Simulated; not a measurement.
Relaxation of TiBr3 (intended: SMILES [Br][Ti]([Br])[Br]; positions of Ti1 and Br2 exchanged). Method: PBE0/def2-TZVP, unrestricted.

Input:
```yaml
crystal:
  periodic: [false, false, false]
  atoms:
    - { symbol: Ti, position_ang: [-1.6518, -1.4594, -0.3657] }
    - { symbol: Br, position_ang: [-0.2429, 0.2334, 0.4667] }
    - { symbol: Br, position_ang: [0.0509, 1.9091, -1.1615] }
    - { symbol: Br, position_ang: [1.8438, -0.6831, 1.0605] }
basis:
  gaussian: { orbitals: def2-TZVP }
hamiltonian:
  xc: pbe0
magnetization:
  spin_polarized: true
  initial_magnetization: 1
relax:
  f_tol: 0.004
  max_steps: 150
  escape_saddle: false
```

Output:

```
[...]
integrals: 0.23 GiB planned
1450 factors; integrals over basis functions are off by at most 2.5e-4 eV
mean field: 2.80 GiB planned
mean field evaluation 384: about -233225.2217 eV, gradient 1.5e-2 eV
mean field -233225.22175523 eV, -8570.8688137715 hartree, gradient 1.7e-7 eV, S^2 1.172114; 0 other end points of the search recorded, 0 dependent functions left out
the calculation of the forces begins
reference -233225.22178577 eV, -8570.8688148939 hartree; 64, 63 occupied and 125, 126 virtual orbitals, 1450 factors
relax step   8: F+E_penalty+E_count = -233225.22175523 eV  Δ(F+E_penalty+E_count) = -8.528e-1 eV  max|allowed force component| = 2.535e0 eV/Å  Δτ_max = 0.1952 Å  (231 SCF iters, accepted)
these checks for a lower state are left out or cut short: starts, cluster_reference, orbital_swaps, neighbouring_geometries, increment
integrals: 0.23 GiB planned
1450 factors; integrals over basis functions are off by at most 6.3e-4 eV
mean field: 2.80 GiB planned
mean field evaluation 416: about -233226.5107 eV, gradient 3.4e-6 eV
mean field -233226.51070472 eV, -8570.9161817916 hartree, gradient 3.4e-6 eV, S^2 0.787082; 0 other end points of the search recorded, 0 dependent functions left out
the calculation of the forces begins
reference -233226.51073480 eV, -8570.9161828972 hartree; 64, 63 occupied and 125, 126 virtual orbitals, 1450 factors
relax step   9: F+E_penalty+E_count = -233226.51070472 eV  Δ(F+E_penalty+E_count) = -1.289e0 eV  max|allowed force component| = 2.878e0 eV/Å  Δτ_max = 0.1947 Å  (111 SCF iters, accepted)
these checks for a lower state are left out or cut short: starts, cluster_reference, orbital_swaps, neighbouring_geometries, increment
integrals: 0.23 GiB planned
1450 factors; integrals over basis functions are off by at most 4.0e-4 eV
mean field: 2.81 GiB planned
mean field -233227.78924027 eV, -8570.9631671065 hartree, gradient 7.1e-6 eV, S^2 0.765044; 0 other end points of the search recorded, 0 dependent functions left out
the calculation of the forces begins
reference -233227.78927041 eV, -8570.9631682142 hartree; 64, 63 occupied and 125, 126 virtual orbitals, 1450 factors
relax step  10: F+E_penalty+E_count = -233227.78924027 eV  Δ(F+E_penalty+E_count) = -1.279e0 eV  max|allowed force component| = 2.425e0 eV/Å  Δτ_max = 0.1958 Å  (89 SCF iters, accepted)
these checks for a lower state are left out or cut short: starts, cluster_reference, orbital_swaps, neighbouring_geometries, increment
integrals: 0.23 GiB planned
1450 factors; integrals over basis functions are off by at most 6.9e-4 eV
mean field: 2.81 GiB planned
mean field -233228.80846114 eV, -8571.0006227825 hartree, gradient 4.9e-6 eV, S^2 0.758982; 0 other end points of the search recorded, 0 dependent functions left out
the calculation of the forces begins
reference -233228.80849152 eV, -8571.0006238989 hartree; 64, 63 occupied and 125, 126 virtual orbitals, 1450 factors
relax step  11: F+E_penalty+E_count = -233228.80846114 eV  Δ(F+E_penalty+E_count) = -1.019e0 eV  max|allowed force component| = 1.410e0 eV/Å  Δτ_max = 0.1949 Å  (89 SCF iters, accepted)
these checks for a lower state are left out or cut short: starts, cluster_reference, orbital_swaps, neighbouring_geometries, increment
integrals: 0.23 GiB planned
1451 factors; integrals over basis functions are off by at most 6.3e-4 eV
mean field: 2.80 GiB planned
mean field evaluation 448: about -233229.3197 eV, gradient 2.4e-1 eV
mean field -233229.32042975 eV, -8571.0194372821 hartree, gradient 1.3e-5 eV, S^2 0.758184; 0 other end points of the search recorded, 0 dependent functions left out
the calculation of the forces begins
reference -233229.32046053 eV, -8571.0194384131 hartree; 64, 63 occupied and 125, 126 virtual orbitals, 1451 factors
relax step  12: F+E_penalty+E_count = -233229.32042975 eV  Δ(F+E_penalty+E_count) = -5.120e-1 eV  max|allowed force component| = 1.185e0 eV/Å  Δτ_max = 0.1950 Å  (83 SCF iters, accepted)
these checks for a lower state are left out or cut short: starts, cluster_reference, orbital_swaps, neighbouring_geometries, increment
integrals: 0.23 GiB planned
1451 factors; integrals over basis functions are off by at most 6.1e-4 eV
mean field: 2.80 GiB planned
mean field -233229.63552214 eV, -8571.0310167138 hartree, gradient 1.1e-5 eV, S^2 0.757882; 0 other end points of the search recorded, 0 dependent functions left out
the calculation of the forces begins
reference -233229.63555314 eV, -8571.0310178528 hartree; 64, 63 occupied and 125, 126 virtual orbitals, 1451 factors
relax step  13: F+E_penalty+E_count = -233229.63552214 eV  Δ(F+E_penalty+E_count) = -3.151e-1 eV  max|allowed force component| = 5.944e-1 eV/Å  Δτ_max = 0.1995 Å  (77 SCF iters, accepted)
these checks for a lower state are left out or cut short: starts, cluster_reference, orbital_swaps, neighbouring_geometries, increment
integrals: 0.23 GiB planned
1452 factors; integrals over basis functions are off by at most 7.2e-4 eV
mean field: 2.86 GiB planned
mean field -233229.77066960 eV, -8571.0359832913 hartree, gradient 7.6e-6 eV, S^2 0.757851; 0 other end points of the search recorded, 0 dependent functions left out
the calculation of the forces begins
reference -233229.77070069 eV, -8571.0359844340 hartree; 64, 63 occupied and 125, 126 virtual orbitals, 1452 factors
relax step  14: F+E_penalty+E_count = -233229.77066960 eV  Δ(F+E_penalty+E_count) = -1.351e-1 eV  max|allowed force component| = 2.007e-1 eV/Å  Δτ_max = 0.1949 Å  (84 SCF iters, accepted)
these checks for a lower state are left out or cut short: starts, cluster_reference, orbital_swaps, neighbouring_geometries, increment
integrals: 0.23 GiB planned
1450 factors; integrals over basis functions are off by at most 7.8e-4 eV
mean field: 2.86 GiB planned
mean field evaluation 480: about -233229.8769 eV, gradient 8.3e-1 eV
mean field -233229.81499048 eV, -8571.0376120535 hartree, gradient 7.0e-6 eV, S^2 0.758137; 0 other end points of the search recorded, 0 dependent functions left out
the calculation of the forces begins
reference -233229.81502159 eV, -8571.0376131968 hartree; 64, 63 occupied and 125, 126 virtual orbitals, 1450 factors
relax step  15: F+E_penalty+E_count = -233229.81499048 eV  Δ(F+E_penalty+E_count) = -4.432e-2 eV  max|allowed force component| = 8.228e-2 eV/Å  Δτ_max = 0.2000 Å  (74 SCF iters, accepted)
these checks for a lower state are left out or cut short: starts, cluster_reference, orbital_swaps, neighbouring_geometries, increment
integrals: 0.23 GiB planned
1450 factors; integrals over basis functions are off by at most 7.8e-4 eV
mean field: 2.86 GiB planned
mean field -233229.81799484 eV, -8571.0377224619 hartree, gradient 1.6e-5 eV, S^2 0.758034; 0 other end points of the search recorded, 0 dependent functions left out
the calculation of the forces begins
reference -233229.81802596 eV, -8571.0377236054 hartree; 64, 63 occupied and 125, 126 virtual orbitals, 1450 factors
relax step  16: F+E_penalty+E_count = -233229.81799484 eV  Δ(F+E_penalty+E_count) = -3.004e-3 eV  max|allowed force component| = 4.267e-3 eV/Å  Δτ_max = 0.0620 Å  (69 SCF iters, accepted)
these checks for a lower state are left out or cut short: starts, cluster_reference, orbital_swaps, neighbouring_geometries, increment
integrals: 0.23 GiB planned
1450 factors; integrals over basis functions are off by at most 7.8e-4 eV
mean field: 2.86 GiB planned
mean field -233229.81801377 eV, -8571.0377231573 hartree, gradient 1.4e-5 eV, S^2 0.758034; 0 other end points of the search recorded, 0 dependent functions left out
the calculation of the forces begins
reference -233229.81804488 eV, -8571.0377243009 hartree; 64, 63 occupied and 125, 126 virtual orbitals, 1450 factors
relax step  17: F+E_penalty+E_count = -233229.81801377 eV  Δ(F+E_penalty+E_count) = -1.892e-5 eV  max|allowed force component| = 4.574e-4 eV/Å  Δτ_max = 0.0050 Å  (69 SCF iters, accepted)
integrals: 0.23 GiB planned
1450 factors; integrals over basis functions are off by at most 7.8e-4 eV
mean field: 2.86 GiB planned
mean field evaluation 512: about -233229.2318 eV, gradient 1.2e1 eV
mean field evaluation 544: about -233229.5858 eV, gradient 2.7e0 eV
mean field -233229.81801377 eV, -8571.0377231573 hartree, gradient 1.4e-5 eV, S^2 0.758034; 7 other end points of the search recorded, 0 dependent functions left out
the calculation of the forces begins
reference -233229.81804488 eV, -8571.0377243009 hartree; 64, 63 occupied and 125, 126 virtual orbitals, 1450 factors
Total energy: -233229.81804488 eV, -8571.0377243009 hartree
Atom 0 at     0.000156     0.000171     0.000079 Å, force     0.000256    -0.000457    -0.000429 eV/Å
Atom 1 at    -1.488493     0.475584     1.744588 Å, force    -0.000230     0.000166     0.000391 eV/Å
Atom 2 at    -0.193503     1.126563    -2.044278 Å, force     0.000081     0.000049     0.000048 eV/Å
Atom 3 at     1.681840    -1.602318     0.299611 Å, force    -0.000107     0.000242    -0.000010 eV/Å
Dipole moment:     0.000083     0.000177     0.000111 e Å
```

Vibrations at the relaxed geometry, end of the output:

```
integrals: 0.22 GiB planned
1446 factors; integrals over basis functions are off by at most 1.9e-4 eV
mean field: 2.86 GiB planned
mean field -233229.81800530 eV, -8571.0377228462 hartree, gradient 2.5e-6 eV, S^2 0.758032; 0 other end points of the search recorded, 0 dependent functions left out
the calculation of the forces begins
reference -233229.81803641 eV, -8571.0377239893 hartree; 64, 63 occupied and 125, 126 virtual orbitals, 1446 factors
Total energy: -233229.81803841 eV, -8571.0377240630 hartree
Atom 0 at     0.000156     0.000171     0.000079 Å, force     0.000460    -0.000455    -0.000582 eV/Å
Atom 1 at    -1.488493     0.475584     1.744588 Å, force    -0.000377     0.000184     0.000533 eV/Å
Atom 2 at    -0.193503     1.126563    -2.044278 Å, force     0.000052     0.000041     0.000048 eV/Å
Atom 3 at     1.681840    -1.602318     0.299611 Å, force    -0.000135     0.000231     0.000001 eV/Å
Dipole moment:     0.000084     0.000177     0.000110 e Å
Vibrations: 62.24 62.27 69.96 222.18 399.39 399.50 cm⁻¹, zero-point energy 0.075355 eV
```

Outcome: the intended bonds are there; minimum. The multiplicity was held at 2; other spin states were not compared, and one may lie lower. <S²> = 0.76. Bonds are judged by distance (1.2 times the sum of covalent radii, 1.32 for bridging hydrogen, 1.5 where pieces are held stiffly; atoms across a flat four-ring of two O, N, S or halogen bridges, and doubly bridged s-block atoms, are not joined).
